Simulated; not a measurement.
Sb34+, 17 electrons, occupied as [Ne] 3s2 3p4 4p1 (not the ground configuration). Method: Dirac Kohn-Sham, BLYP, spin-unpolarised, spherical densities, finite nucleus; open shells are shared between the two j in proportion to 2j + 1; Fermi nuclear charge, rms radius 4.6802 fm; computed with a radial shooting solver on a logarithmic mesh with Libxc functionals.

Normalised radial functions P(r) = r R(r) (large component), r in bohr:

| r | 3p1/2 |
|---|---|
| 0.001406 | 0.0111 |
| 0.001787 | 0.0152 |
| 0.002254 | 0.0209 |
| 0.002865 | 0.0293 |
| 0.003642 | 0.0415 |
| 0.00463 | 0.0593 |
| 0.005886 | 0.0851 |
| 0.007423 | 0.1210 |
| 0.009437 | 0.1738 |
| 0.012 | 0.2481 |
| 0.01525 | 0.3501 |
| 0.01939 | 0.4853 |
| 0.02445 | 0.6490 |
| 0.03108 | 0.8455 |
| 0.03951 | 1.0464 |
| 0.05023 | 1.2039 |
| 0.06386 | 1.2415 |
| 0.08053 | 1.0743 |
| 0.1024 | 0.6136 |
| 0.1301 | -0.1403 |
| 0.1654 | -1.0430 |
| 0.2103 | -1.7991 |
| 0.2674 | -2.0848 |
| 0.3372 | -1.7967 |
| 0.4286 | -1.1326 |
| 0.5449 | -0.4993 |
| 0.6927 | -0.1427 |
| 0.8806 | -0.0238 |
| 1.111 | -0.0022 |
| 1.412 | -0.0001 |
| 1.795 | 0.0000 |

3p1/2: eigenvalue -2323.4 eV, 1 radial node at r = 0.125 bohr, <r> = 0.284 bohr, 90 % of the charge inside 0.422 bohr.

Time and hardware: the run behind this needed 0.08 s of wall time on one thread (processor not recorded).
